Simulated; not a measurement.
Two members of one family (Series SiH3X), computed with an electronic-structure code in the gas phase. The two geometries come from different levels. Binding counts from free atoms in the multiplicity of their measured ground term, without zero-point energy. The structures are stationary points that may keep the symmetry of their start.

First: Si(GeH3)H3 (singlet, charge 0, PBE0-D4/def2-TZVP geometry).

```xyz
8

Si    0.931    0.227    0.723
Ge   -0.914   -0.222   -0.708
H    -2.169   -0.557    0.115
H    -0.607   -1.416   -1.629
H    -1.225    0.999   -1.590
H     1.160   -0.923    1.636
H     0.663    1.442    1.536
H     2.160    0.451   -0.083
```

```
               level  HOMO (eV)  LUMO (eV)  gap (eV)  binding per atom (eV)
     PBE-D4/def2-SVP      -7.19      -0.16      7.04                   2.70
    PBE-D4/def2-TZVP      -7.20      -0.46      6.74                   2.71
    PBE0-D4/def2-SVP      -8.33       0.65      8.98                   2.71
r2SCAN0-D4/def2-TZVP      -8.48       0.64      9.11                   2.75
   LC-ωPBE/def2-TZVP     -10.89       2.43     13.31                   2.72
```

Second: SiMeH3 (singlet, charge 0, r2SCAN-D4/def2-TZVP geometry).

```csv
atom,x (Å),y (Å),z (Å)
Si1,0.5381,0.3991,0.5781
C2,-0.5997,-0.4448,-0.6442
H3,-1.3030,0.2696,-1.0777
H4,-1.1755,-1.2348,-0.1573
H5,-0.0281,-0.8949,-1.4594
H6,1.4799,-0.5814,1.1803
H7,-0.2463,1.0275,1.6741
H8,1.3347,1.4596,-0.0939
```

Question: Estimate the same table for the second.

Answer: 
| level | HOMO (eV) | LUMO (eV) | gap (eV) | binding per atom (eV) |
| --- | --- | --- | --- | --- |
| PBE-D4/def2-SVP | -7.87 | 0.44 | 8.31 | 3.38 |
| PBE-D4/def2-TZVP | -7.90 | -0.09 | 7.82 | 3.38 |
| PBE0-D4/def2-SVP | -9.23 | 1.27 | 10.50 | 3.37 |
| r2SCAN0-D4/def2-TZVP | -9.42 | 1.08 | 10.50 | 3.38 |
| LC-ωPBE/def2-TZVP | -12.04 | 2.72 | 14.75 | 3.37 |

Timing: 17 timed runs behind this (inputs of 8 atoms) needed 0.45 to 6 s of wall time each (median 1.1 s), on 4 threads of Arm Neoverse V1 or Arm Neoverse V2. Of these: PBE-D4/def2-SVP single point (2 runs), 0.45 to 0.55 s each; PBE0-D4/def2-SVP single point (2 runs), 0.55 to 0.7 s each; PBE-D4/def2-TZVP single point (5 runs), 0.45 to 6 s each; LC-wPBE/def2-TZVP single point (2 runs), 1.1 to 1.6 s each; PBE0-D4/def2-TZVP relaxation, 3.5 s; r2SCAN-D4/def2-TZVP relaxation, 4.1 s. This isn't a like-for-like benchmark. The hosts were shared, and the program was a development build.
